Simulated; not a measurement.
The same substitution along the group B, Al, Ga, In.

Program: an electronic-structure code. Geometries: PBE0-D4/def2-TZVP. ΔE: electronic, gas phase. CBS: MP2 limit from def2 TZ/QZ plus the TZ coupled-cluster correction, frozen cores. This one scheme is used for every species. DFT in def2-TZVPP. Elements past krypton have def2 core potentials. For Ga, In, Sn outer-core shells are correlated without core-valence functions, which leaves a few kJ/mol of doubt a bond. Scalar relativity is left out up to krypton. One conformer a species, not always the lowest.

```
                                                reaction  PBE-D4 (kJ/mol)  RPA@PBE/def2-TZVPP (kJ/mol)  B2PLYP (kJ/mol)  r2SCAN-D4 (kJ/mol)  CCSD(T)/CBS(def2) (kJ/mol)
              `BC` + `[F][Sn][SH]` → `C[S][Sn][F]` + BH₃               68                           60               67                  71                          64
`[CH3][AlH2]` + `[F][Sn][SH]` → `C[S][Sn][F]` + `[AlH3]`               55                           53               58                  60                          57
`[CH3][GaH2]` + `[F][Sn][SH]` → `C[S][Sn][F]` + `[GaH3]`               43                           47               48                  47                          51
`[CH3][InH2]` + `[F][Sn][SH]` → `C[S][Sn][F]` + `[InH3]`               31                           38               38                  34                          40
```

Largest T1 diagnostic: 0.016, for `[F][Sn][SH]`.

Wall-clock times of runs on species here (4 to 7 atoms): PBE0-D4/def2-TZVPP single point (10 runs), 0.35 to 3.9 s each; r2SCAN-D4/def2-TZVPP single point (10 runs), 0.85 to 7 s each; CCSD(T)/def2-TZVPP single point (10 runs), 0.85 s to 2.5 min each; PBE0-D4/def2-TZVP vibrational analysis (10 runs), 3.5 s to 2.3 min each. They ran on 2 to 4 threads of AMD EPYC 9R45 (where recorded). Some hosts were shared, so the times are rough. The program was a development build.
